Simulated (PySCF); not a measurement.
All of these have the formula C4H5ClF2O. Method: TDDFT B3LYP/def2-SVPD, vertical, gas phase, core orbitals frozen in the response in PySCF. Geometries: GFN2-xTB; one conformer of each isolated species. Triplets are in the Tamm–Dancoff approximation.

A. `FC(F)(Cl)C1COC1`
B. `F[C@](Cl)([C@H]1CO1)CF`
C. `C[C@]1(C(F)(F)Cl)CO1`
D. `FC(F)(Cl)[C@@H]1CCO1`

Lowest singlet levels (six at most, fewer where fewer were computed) with oscillator strengths:

1. 194 nm (f 0.002); 183 nm (f 0.004); 176 nm (f 0.005); 166 nm (f 0.000); 166 nm (f 0.022); 163 nm (f 0.001); T1 6.32 eV
2. 175 nm (f 0.007); 164 nm (f 0.030); 163 nm (f 0.001); 158 nm (f 0.003); 154 nm (f 0.081); 152 nm (f 0.008); T1 6.72 eV
3. 181 nm (f 0.016); 169 nm (f 0.009); 166 nm (f 0.005); 161 nm (f 0.018); 154 nm (f 0.046); 152 nm (f 0.040); T1 6.36 eV
4. 187 nm (f 0.023); 173 nm (f 0.012); 169 nm (f 0.000); 162 nm (f 0.006); 161 nm (f 0.003); 159 nm (f 0.003); T1 6.39 eV

**Question.** Which spectrum belongs to which structure?

**Answer.** 1 = A, 2 = C, 3 = B, 4 = D.
- A: S1 at 6.39 eV, HOMO→LUMO (98%); Löwdin shares by element: HOMO oxygen 60%, carbon 19% or more, hydrogen 5% or more (atoms not listed hold the other 16%); LUMO chlorine 56%, carbon 28% or more (atoms not listed hold the other 16%); HOMO -7.58 and LUMO -0.40 eV.
- B: S1 at 6.85 eV, HOMO→LUMO (92%); Löwdin shares by element: HOMO oxygen 53%, chlorine 17%, carbon 14% or more (atoms not listed hold the other 16%); LUMO chlorine 48%, carbon 30% or more, fluorine 4% or more (atoms not listed hold the other 18%); HOMO -8.34 and LUMO -0.40 eV.
- C: S1 at 7.08 eV, HOMO→LUMO (97%); Löwdin shares by element: HOMO oxygen 64%, carbon 20% or more (atoms not listed hold the other 17%); LUMO chlorine 55%, carbon 31% or more; HOMO -8.40 and LUMO -0.31 eV.
- D: S1 at 6.64 eV, HOMO→LUMO (96%); Löwdin shares by element: HOMO oxygen 57%, carbon 18% or more, hydrogen 5% or more (atoms not listed hold the other 20%); LUMO chlorine 53%, carbon 28% or more, hydrogen 4% or more; HOMO -7.83 and LUMO -0.21 eV.

Time and hardware: 4 timed runs behind this (TDDFT B3LYP/def2-SVPD; inputs of 13 atoms) took 74 to 78 s of wall time each, on one thread of Arm Neoverse N1. The hosts were shared with other jobs.
